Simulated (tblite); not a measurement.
Species: C2H13FSi5.
Numbering: `[CH3:1][CH2:2][Si@@H:3]1[SiH2:4][SiH2:5][SiH2:6][Si@@H:7]1[F:8]` (hydrogens: H9, H10, H11 on C1; H12, H13 on C2; H14 on Si3; H15, H16 on Si4; H17, H18 on Si5; H19, H20 on Si6; H21 on Si7)

The geometry is computed with GFN2-xTB (gas phase).

Some entries are withheld. Bonds in one row agree within 0.01 Å.

```json
{"coordinate": "C1–C2", "value": "1.524 Å"}
{"coordinate": "C2–Si3", "value": "1.912 Å"}
{"coordinate": "Si3–Si4", "value": "?"}
{"coordinate": "Si4–Si5", "value": "2.341 Å"}
{"coordinate": "Si5–Si6", "value": "2.339 Å"}
{"coordinate": "Si6–Si7", "value": "?"}
{"coordinate": "Si7–F8", "value": "?"}
{"coordinate": "Si3–Si7", "value": "2.345 Å"}
{"coordinate": "C1–H9, C1–H10, C1–H11", "value": "1.089 Å"}
{"coordinate": "C2–H12", "value": "1.092 Å"}
{"coordinate": "C2–H13", "value": "1.092 Å"}
{"coordinate": "Si3–H14", "value": "1.478 Å"}
{"coordinate": "Si4–H15", "value": "1.470 Å"}
{"coordinate": "Si4–H16", "value": "1.469 Å"}
{"coordinate": "Si5–H17", "value": "1.469 Å"}
{"coordinate": "Si5–H18", "value": "1.469 Å"}
{"coordinate": "Si6–H19", "value": "1.467 Å"}
{"coordinate": "Si6–H20", "value": "1.471 Å"}
{"coordinate": "Si7–H21", "value": "1.464 Å"}
{"coordinate": "C1–C2–Si3", "value": "112.7°"}
{"coordinate": "C2–Si3–Si4", "value": "?"}
{"coordinate": "C2–Si3–Si7", "value": "?"}
{"coordinate": "Si4–Si3–Si7", "value": "106.6°"}
{"coordinate": "Si3–Si4–Si5", "value": "107.8°"}
{"coordinate": "Si4–Si5–Si6", "value": "108.2°"}
{"coordinate": "Si5–Si6–Si7", "value": "106.3°"}
{"coordinate": "Si6–Si7–F8", "value": "105.0°"}
{"coordinate": "Si3–Si7–Si6", "value": "?"}
{"coordinate": "Si3–Si7–F8", "value": "105.2°"}
```

Q: Fill in the missing values.

A: 
- Si3–Si4 = 2.346 Å, drawn single (SiH silicon to SiH2 silicon); 0.13 Å above the sum of covalent radii, 2.22 Å.
- Si6–Si7 = 2.331 Å, drawn single (SiH2 silicon to fluorine-bound silicon); 0.11 Å above the sum of covalent radii, 2.22 Å.
- Si7–F8 = 1.635 Å, drawn single (fluorine-bound silicon to silicon-bound fluorine); 0.05 Å below the sum of covalent radii, 1.68 Å.
- C2–Si3–Si4 = 111.8°, at the SiH silicon; the outer atoms are 3.535 Å apart.
- C2–Si3–Si7 = 111.1°, at the SiH silicon; the outer atoms are 3.519 Å apart.
- Si3–Si7–Si6 = 108.4°, at the fluorine-bound silicon, inside a 5-membered ring; the outer atoms are 3.792 Å apart.

Radii are Cordero's.

Its GFN2-xTB frequencies are all real (lowest 21 cm⁻¹). One conformer, not necessarily the lowest (C1–C2–Si3–Si4 175°, C2–Si3–Si4–Si5 -127°, Si3–Si4–Si5–Si6 -5°, Si4–Si5–Si6–Si7 14°, Si5–Si6–Si7–F8 95°). 3 starts were optimised and ended at 0.00, 0.01 and 0.02 kcal/mol (GFN2-xTB); the lowest of these is shown.

Wall-clock times with 21 atoms in the input: GFN2-xTB harmonic vibrations run, 1.6 s; GFN2-xTB geometry optimisation, 3 s. They ran on one thread of Arm Neoverse V1. Each time covers all that its run computed. The hosts were shared with other jobs.
